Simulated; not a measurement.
Polarisabilities and homonuclear dispersion coefficients (atomic units). Method: scalar-relativistic Kohn-Sham, LDA (Slater exchange, Perdew-Wang correlation), spin-polarised, spherical densities, finite nucleus; open shells are filled with parallel spins first (spin-orbit coupling, left out, can overturn this in heavy ions); Fermi nuclear charge, rms radius of each element as measured or else 0.836 A^(1/3) + 0.57 fm; computed with a radial shooting solver on a logarithmic mesh with Libxc functionals. Response by self-consistent Sternheimer equations with the Hartree and adiabatic LDA kernel, the relativistic mass of each level held fixed and spin-orbit coupling left out. For heavy and open-shell atoms this level of theory can miss by tens of per cent. "Uncoupled" leaves out the induced potential. Quadrupole and octupole values are given only where no p, d or f shell is open.

species	configuration	alpha1 (bohr^3)	alpha1, uncoupled	alpha2 (bohr^5)	alpha3 (bohr^7)	C6	C8	recommended alpha1
Cs3+	[Kr] 4d10 5s2 5p4	8.831	14.92	-	-	54.35	-	-
Cm	[Rn] 5f7 6d1 7s2	127.2	245.2	-	-	1908	-	144 +/- 25
Tl2+	[Xe] 4f14 5d10 6s1	11.73	20.49	42.44	313.2	76.13	1420	-
Sm3+	[Xe] 4f5	6.352	11.78	-	-	36.60	-	-
Rn+	[Hg] 6p5	22.45	37.28	-	-	229.6	-	-
Hg	[Hg]	33.77	68.38	245.6	3940	328.1	12500	33.91 +/- 0.34

Recommended values: Schwerdtfeger and Nagle, table of static dipole polarisabilities (2023 update), measured or computed.

Run times: 6 timed runs behind this took 1.5 to 2.8 s of wall time each (median 2.1 s), on one thread (processor not recorded).
